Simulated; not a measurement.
Species: F+. Configuration: [He] 2s2 2p3.75 3p0.25 (fractional occupations, a model configuration).

All-electron calculation, Dirac Kohn-Sham, exchange-only LDA, spin-unpolarised, spherical densities, finite nucleus; open shells are shared between the two j in proportion to 2j + 1; Fermi nuclear charge, rms radius 2.8976 fm. Program: a radial shooting solver on a logarithmic mesh with Libxc functionals.

Energy parts (eV):
total: -2657.553
kinetic: 2662.601
electron-nucleus: -6250.825
Hartree: 1159.196
exchange: -228.525

Orbitals (lengths in bohr, moments of r in powers of bohr; <r^-3> diverges for s and p1/2; r(90%) holds 90 % of the orbital's charge):
orbital       occ.  eigenvalue (eV)   <1/r>  r(90%)     <r^4>  <r^-3>  small-component weight
1s1/2            2        -681.7697   8.587   0.317  0.004697       -                9.79e-04
2s1/2            2         -48.6179   1.524    1.53     2.346       -                1.22e-04
2p1/2         1.25         -30.0749   1.397    1.65     3.373       -                1.06e-04
2p3/2          2.5         -29.9979   1.394    1.65     3.395   9.341                1.06e-04
3s1/2            0          -7.0975  0.3570    5.71     442.9       -                1.34e-05
3p1/2    0.0833333          -4.6786  0.2790    7.22      1124       -                9.05e-06
3p3/2     0.166667          -4.6746  0.2787    7.23      1128  0.4880                9.04e-06

The highest occupied level is 3p3/2 at -4.675 eV. The configuration is held as typed, so some empty levels lie below it. The electron density at the nucleus is 461.3 e/bohr^3.

Timing: the calculation behind this needed 0.09 s of wall time on one thread (processor not recorded).
